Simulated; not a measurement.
Reactions of BGaGeH$_{6}$O (`O[BH][GaH][GeH3]`).

Gas-phase electronic energies from the program, PBE0-D4/def2-TZVP geometries. CCSD(T)/CBS adds triple-zeta CCSD(T) − MP2 to the extrapolated MP2 energy (def2 sets, frozen cores). This one scheme is used for every species. Functionals use def2-TZVPP. def2 core potentials past Kr. For Ga, Ge, Se, Te outer-core shells are correlated without core-valence functions, which leaves a few kJ/mol of doubt a bond. Scalar relativity is left out up to krypton. One conformer a species, not always the lowest.

```tsv
reaction	PBE-D4 (kcal/mol)	B2PLYP (kcal/mol)
`O[BH][GaH][GeH3]` + `O=C[SeH]` → `O=C[Se][GeH3]` + `O[BH][GaH2]`	-3.9	-5.4
`O[BH][GaH][GeH3]` + `O[SiH2]F` → `OB[SiH](O)F` + `[GaH2][GeH3]`	2.5	3.1
`O[BH][GaH][GeH3]` + `[SiH3]S` → `OBS[SiH3]` + `[GaH2][GeH3]`	-21.1	-20.9
`O[BH][GaH][GeH3]` + HCl → `OBCl` + `[GaH2][GeH3]`	-26.7	-28.8
`O[BH][GaH][GeH3]` + `OBF` → `OBOBF` + `[GaH2][GeH3]`	-27.7	-31.8
`O[BH][GaH][GeH3]` + `OC(O)F` → `OC(F)[O][GeH3]` + `O[BH][GaH2]`	5.4	1.9
`O[BH][GaH][GeH3]` + H₂Te → `OB[TeH]` + `[GaH2][GeH3]`	-15.6	-16.3
`O[BH][GaH][GeH3]` + `CBS` → `CB[S][GeH3]` + `O[BH][GaH2]`	1.9	0.7
`O[BH][GaH][GeH3]` + `[OH][GeH2][F]` → `[F][GeH2][O][GeH3]` + `O[BH][GaH2]`	6.3	1.9
`O[BH][GaH][GeH3]` + `CO[SiH2]S` → `CO[SiH2][S][GeH3]` + `O[BH][GaH2]`	-1.0	-1.7
```

Question: Give the CCSD(T)/CBS values in the same order. (Best estimate.)

Answer: the program gave: -5.6, 3.7, -20.3, -27.0, -30.2, 3.0, -16.1, 0.8, 2.9, -2.1 kcal/mol.

Largest T1 diagnostic: 0.015, for `O=C[SeH]`.

Wall-clock times of runs on species here (2 to 13 atoms): PBE-D4/def2-TZVPP single point (23 runs), 0.25 to 12 s each on 2 to 4 threads, plus one NVIDIA H100 GPU for one of the runs; PBE0-D4/def2-TZVP vibrational analysis (18 runs), 1.5 s to 2.6 min each on 2 to 4 threads, plus one NVIDIA H100 GPU for one of the runs. They ran on various AMD EPYC, Arm Neoverse and Intel Xeon processors (where recorded). Some hosts and some GPUs were shared, so the times are rough. The program was a development build.
